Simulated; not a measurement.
Neutral meitnerium, 109 electrons, occupied as [Rn] 5f14 6d6.75 7s2 7p0.25 (fractional occupations, a model configuration). All-electron calculation, Dirac Kohn-Sham, PBE, spin-unpolarised, spherical densities, point nucleus; open shells are shared between the two j in proportion to 2j + 1. Program: a radial shooting solver on a logarithmic mesh with Libxc functionals.

Normalised radial functions P(r) = r R(r) (large component), r in bohr:

```
   r/bohr * 7p1/2 (the largest magnitude, 0.568, reaches the edge; | marks zero)
 0.001497                             |*
 0.002095                             |*
 0.002955                             |*
 0.004135                             |*
 0.005787                             | *
 0.008097                             | *
  0.01133                             |  *
  0.01586                             |  *
  0.02219                             |  *
  0.03105                             |*
  0.04345                            *|
   0.0608                         *   |
  0.08508                         *   |
     0.12                             |*
   0.1679                             |    *
    0.235                             |  *
   0.3288                       *     |
   0.4601                       *     |
   0.6439                             |     *
    0.901                             |           *
    1.261                             | *
    1.764             *               |
    2.469  *                          |
    3.483   *                         |
    4.873            *                |
    6.819                     *       |
    9.543                          *  |
    13.35                             *
    18.69                             *
```

7p1/2: eigenvalue -2.932 eV, 5 radial nodes at r = 0.0378, 0.115, 0.263, 0.558, 1.30 bohr, <r> = 3.58 bohr, 90 % of the charge inside 5.52 bohr.

Cost: the calculation behind this needed 0.35 s on one thread (processor not recorded).
